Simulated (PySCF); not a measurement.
palladium atom (Pd), singlet (core potentials on Pd); PBE/def2-TZVP, IEF-PCM(toluene) in PySCF.

PySCF was given this input:
```python
from pyscf import gto, scf, dft, solvent

mol = gto.M(
    atom='''
Pd    0.00000000    0.00000000    0.00000000
''',
    basis='def2-tzvp',
    ecp={'Pd': 'def2-tzvp'},
    verbose=4,
)

mf = dft.RKS(mol)
mf.xc = 'pbe'
mf = mf.PCM()
mf.with_solvent.method = 'IEF-PCM'
mf.with_solvent.eps = 2.3741
mf.kernel()
```

Output, abridged:

```
PySCF version 2.14.0

[INPUT] verbose = 4
[INPUT] num. atoms = 1
[INPUT] num. electrons = 18
[INPUT] charge = 0
[INPUT] spin (= nelec alpha-beta = 2S) = 0
[INPUT] symmetry False subgroup None
[INPUT] Mole.unit = angstrom
[INPUT] Symbol           X                Y                Z      unit          X                Y                Z       unit  Magmom
[INPUT]  1 Pd     0.000000000000   0.000000000000   0.000000000000 AA    0.000000000000   0.000000000000   0.000000000000 Bohr   0.0

nuclear repulsion = 0
number of shells = 14
number of NR pGTOs = 65
number of NR cGTOs = 40
basis = def2-tzvp
ecp = {'Pd': 'def2-tzvp'}

******** <class 'pyscf.solvent._attach_solvent.PCMRKS'> ********
method = PCMRKS
initial guess = minao
damping factor = 0
level_shift factor = 0
DIIS = <class 'pyscf.scf.diis.CDIIS'>
diis_start_cycle = 1
diis_space = 8
diis_damp = 0
SCF conv_tol = 1e-09
SCF conv_tol_grad = None
SCF max_cycles = 50
direct_scf = True
direct_scf_tol = 1e-13
XC library pyscf.dft.libxc version 7.1.2
    S. Lehtola, C. Steigemann, M. J. T. Oliveira, and M. A. L. Marques,  SoftwareX 7, 1–5 (2018)
XC functionals = pbe
    J. P. Perdew, K. Burke, and M. Ernzerhof,  Phys. Rev. Lett. 77, 3865 (1996)
    J. P. Perdew, K. Burke, and M. Ernzerhof,  Phys. Rev. Lett. 78, 1396 (1997)
    J. P. Perdew, K. Burke, and M. Ernzerhof,  Phys. Rev. Lett. 77, 3865 (1996)
    J. P. Perdew, K. Burke, and M. Ernzerhof,  Phys. Rev. Lett. 78, 1396 (1997)
radial grids:
    Treutler-Ahlrichs [JCP 102, 346 (1995); DOI:10.1063/1.469408] (M4) radial grids

becke partition: Becke, JCP 88, 2547 (1988); DOI:10.1063/1.454033
pruning grids: <function nwchem_prune>
grids dens level: 3
symmetrized grids: False
atomic radii adjust function: <function treutler_atomic_radii_adjust>
small_rho_cutoff = 0
******** <class 'pyscf.solvent.pcm.PCM'> (In testing) ********

WARN: PCM is an experimental feature. It is still in testing.
Features and APIs may be changed in the future.

lebedev_order = 29 (302 grids per sphere)
eps = 2.3741
frozen = False
Set gradient conv threshold to 3.16228e-05
Initial guess from minao.
tot grids = 22176
PCM E_diel = -0.133920909514921
Solvent Energy = -0.133920909514921
init E= -118.827771688611
  HOMO = -0.858921242006379  LUMO = -0.406657192420201  gap/eV = 12.30673
PCM E_diel = -2.45535954481585e-07
Solvent Energy = -2.45535954481585e-07
cycle= 1 E= -126.467483815696  delta_E= -7.64  |g|= 2.99  |ddm|= 4.15
  HOMO = 0.243715980868377  LUMO = 0.282054187285831  gap/eV = 1.04324
PCM E_diel = -0.536125171266221
Solvent Energy = -0.536125171266221
cycle= 2 E= -111.654843440342  delta_E= 14.8  |g|= 5.47  |ddm|= 19.1
  HOMO = -0.681187098168554  LUMO = -0.36112784955894  gap/eV = 8.70926
PCM E_diel = -7.04349492986015e-07
Solvent Energy = -7.04349492986015e-07
cycle= 3 E= -127.354444458179  delta_E= -15.7  |g|= 1.66  |ddm|=   19

WARN: HOMO 0.0562688066486714 == LUMO 0.0562688066486764

PCM E_diel = -0.284657416596249
Solvent Energy = -0.284657416596249
cycle= 4 E= -117.840165470269  delta_E= 9.51  |g|= 4.09  |ddm|= 4.51

WARN: HOMO -0.0177152212502561 == LUMO -0.017351230408145

PCM E_diel = -0.00582545521612099
Solvent Energy = -0.00582545521612099
cycle= 5 E= -127.096556093025  delta_E= -9.26  |g|= 1.78  |ddm|= 4.07
  HOMO = -0.134463814911197  LUMO = -0.114384324389533  gap/eV = 0.54639
PCM E_diel = -8.75153519305779e-05
Solvent Energy = -8.75153519305779e-05
cycle= 6 E= -127.87879237968  delta_E= -0.782  |g|= 0.105  |ddm|= 2.07
  HOMO = -0.136937825620534  LUMO = -0.115088545863217  gap/eV = 0.59455
PCM E_diel = -7.77133913229964e-05
Solvent Energy = -7.77133913229964e-05
cycle= 7 E= -127.880061988688  delta_E= -0.00127  |g|= 0.0612  |ddm|= 0.203
  HOMO = -0.134235542899455  LUMO = -0.113923406114335  gap/eV = 0.55272
PCM E_diel = -6.53280616778072e-05
Solvent Energy = -6.53280616778072e-05
cycle= 8 E= -127.880566268833  delta_E= -0.000504  |g|= 0.0342  |ddm|= 0.108
  HOMO = -0.132092066966974  LUMO = -0.113032166336335  gap/eV = 0.51865
PCM E_diel = -6.48216776831724e-05
Solvent Energy = -6.48216776831724e-05
cycle= 9 E= -127.880722841301  delta_E= -0.000157  |g|= 0.0171  |ddm|= 0.038
  HOMO = -0.129571835054182  LUMO = -0.112125568456722  gap/eV = 0.47474
PCM E_diel = -6.62415587121346e-05
Solvent Energy = -6.62415587121346e-05
cycle= 10 E= -127.880772725054  delta_E= -4.99e-05  |g|= 0.000192  |ddm|= 0.012
  HOMO = -0.129612206788315  LUMO = -0.112139456670194  gap/eV = 0.47546
PCM E_diel = -6.62204463416358e-05
Solvent Energy = -6.62204463416358e-05
cycle= 11 E= -127.880772735168  delta_E= -1.01e-08  |g|= 4.44e-05  |ddm|= 0.000516
  HOMO = -0.129605762904275  LUMO = -0.112137138978929  gap/eV = 0.47535
PCM E_diel = -6.62245752492649e-05
Solvent Energy = -6.62245752492649e-05
cycle= 12 E= -127.880772735514  delta_E= -3.46e-10  |g|= 2.72e-06  |ddm|= 5.46e-05
  HOMO = -0.129605500367035  LUMO = -0.112137032828339  gap/eV = 0.47534
PCM E_diel = -6.6224791498066e-05
Solvent Energy = -6.6224791498066e-05
Extra cycle  E= -127.880772735515  delta_E= -1.59e-12  |g|= 2.77e-06  |ddm|= 3.43e-05
converged SCF energy = -127.880772735515
```
